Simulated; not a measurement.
Reactions of C₃H₇FOSi (`C=C[SiH](F)OC`).

Program: an electronic-structure code. Geometries: PBE0-D4/def2-TZVP. ΔE: electronic, gas phase. CCSD(T)/CBS adds triple-zeta CCSD(T) − MP2 to the extrapolated MP2 energy (def2 sets, frozen cores). This one scheme is used for every species. Functionals use def2-TZVPP. def2 core potentials past Kr. For I, Se outer-core shells are correlated without core-valence functions, which leaves a few kJ/mol of doubt a bond. Scalar relativity is left out up to krypton. Each species was taken in one conformer, which may not be the lowest.

```
                                              reaction  CCSD(T)/CBS(def2) (kJ/mol)
    `C=C[SiH](F)OC` + `BC=C` → `C=CBC=C` + `CO[SiH2]F`                         -20
           `C=C[SiH](F)OC` + HI → `C=CI` + `CO[SiH2]F`                           ?
         `C=C[SiH](F)OC` + CH₄ → `CO[SiH](C)F` + `C=C`                           2
`C=C[SiH](F)OC` + `C[SeH]` → `CO[SiH](F)[Se]C` + `C=C`                         -57
```

Task: Fill in the missing values. (Best estimate.)

Result: The calculation gave: `C=C[SiH](F)OC` + HI → `C=CI` + `CO[SiH2]F`: +49.3 kJ/mol.

Largest T1 diagnostic: 0.012, for `C=C[SiH](F)OC`.

Wall-clock times of runs on species here: PBE0-D4/def2-TZVP vibrational analysis (8 runs), 1.7 s to 2.8 min each. They ran on 2 to 4 threads of AMD EPYC 7R13 or Arm Neoverse V1 (where recorded). Some shared hosts; development build.
